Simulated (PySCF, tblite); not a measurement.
Isomers of C7H13FOSi, one GFN2-xTB conformer each. Single-point energies are computed at PBE0/pcSseg-1 (PySCF, gas phase, no added dispersion term), electronic only.

```csv
SMILES,GFN2-xTB relative energy (kJ/mol)
F/C=C\O[SiH2]CC1CCC1,0.0
C=C[C@@]1([C@@H](F)OC)CC[SiH2]1,157.1
```

Conformers: `[F:1]/[CH:2]=[CH:3]\[O:4][SiH2:5][CH2:6][CH:7]1[CH2:8][CH2:9][CH2:10]1` with C2–C3–O4–Si5 -1°, C3–O4–Si5–C6 -179°, O4–Si5–C6–C7 -58°, Si5–C6–C7–C8 -174°, C6–C7–C8–C9 131°, C7–C8–C9–C10 -11°, C8–C9–C10–C7 11°, C6–C7–C10–C9 -131°; `[CH2:1]=[CH:2][C@@:3]1([C@@H:4]([F:5])[O:6][CH3:7])[CH2:8][CH2:9][SiH2:10]1` with C1–C2–C3–C4 -171°, C2–C3–C4–F5 70°, C3–C4–O6–C7 172°, C2–C3–C8–C9 130°, C3–C8–C9–Si10 -8°, C8–C9–Si10–C3 7°, C2–C3–Si10–C9 -127°.

What does PBE0/pcSseg-1 give for the same structures?

| SMILES | PBE0/pcSseg-1 E (Eh) | PBE0/pcSseg-1 (kJ/mol) | GFN2-xTB (kJ/mol) | point group |
| --- | --- | --- | --- | --- |
| F/C=C\O[SiH2]CC1CCC1 | -738.41299 | 0.0 | 0.0 | C1 |
| C=C[C@@]1([C@@H](F)OC)CC[SiH2]1 | -738.38394 | 76.3 | 157.1 | C1 |

Both levels put the same isomer lowest. As drawn, the lower has an Si–O bond, which the higher lacks.

Which frontier levels, dipoles and rotational constants go with these structures?

```csv
SMILES,"HOMO (eV, PBE0/pcSseg-1)",LUMO (eV),dipole (D),"A, B, C (MHz)"
F/C=C\O[SiH2]CC1CCC1,-6.80,0.78,1.02,"2984, 455.8, 449.7"
C=C[C@@]1([C@@H](F)OC)CC[SiH2]1,-6.85,0.05,1.84,"1523, 985.5, 760.3"
```

What happens when harmonic zero-point energies from GFN2-xTB frequencies are added?

```tsv
SMILES	ZPE (kJ/mol)	electronic (kJ/mol)	with ZPE (kJ/mol)
F/C=C\O[SiH2]CC1CCC1	480.4	0.0	0.0
C=C[C@@]1([C@@H](F)OC)CC[SiH2]1	474.2	76.3	70.1
```

The zero-point energies span 6.2 kJ/mol. The order is unchanged.

Wall-clock times with 23 atoms in the input: PBE0/pcSseg-1 NMR shielding in PySCF (2 runs), 49 to 94 s each. They ran on one thread of Arm Neoverse N1 or Arm Neoverse V2. The hosts were shared with other jobs.
